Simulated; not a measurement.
`COCCS` and `COC[SiH2]F` differ in one atom or group.

PBE0-D4/def2-TZVP geometries, multiplicity 1. Each molecule was computed in one conformer, which needn't be the lowest.

```
                                      property  `COCCS`
         HOMO energy (ωB97M-V/def2-TZVPP) / eV    -8.95
           LUMO energy (B3LYP/def2-TZVPP) / eV     0.57
            HOMO energy (PBE0/def2-TZVPP) / eV    -6.69
           HOMO energy (B3LYP/def2-TZVPP) / eV    -6.46
size of the dipole moment (PBE/def2-TZVPP) / D     2.20
          HOMO–LUMO gap (PBE0/def2-TZVPP) / eV     7.55
```

**Question.** Give the same properties after the change, and the shifts. (Estimate.)

**Answer.** Computed: 
```tsv
property	`COC[SiH2]F`	shift
HOMO energy (ωB97M-V/def2-TZVPP) / eV	-9.58	-0.63
LUMO energy (B3LYP/def2-TZVPP) / eV	0.05	-0.52
HOMO energy (PBE0/def2-TZVPP) / eV	-7.25	-0.56
HOMO energy (B3LYP/def2-TZVPP) / eV	-7.03	-0.57
size of the dipole moment (PBE/def2-TZVPP) / D	2.19	-0.01
HOMO–LUMO gap (PBE0/def2-TZVPP) / eV	7.54	-0.01
```

Dipoles are sizes alone; their direction can turn.

Positive LUMOs are unbound, so they and the gaps depend on the basis.

B3LYP here is the variant with VWN-RPA as its local correlation; programs differ in this.

Wall times of runs on species here (12 to 13 atoms): PBE0-D4/def2-TZVPP single point (2 runs), 1.9 to 2.3 s each; B97M-V/def2-TZVPP single point, 5 s; PBE0-D4/def2-TZVP relaxation (2 runs), 18 to 19 s each; PBE0-D4/def2-TZVP vibrational analysis, 2.2 min. They ran on 4 threads of Intel Xeon 6975P-C or Intel Xeon Platinum 8559C. The hosts were shared with other jobs. The program was a development build.
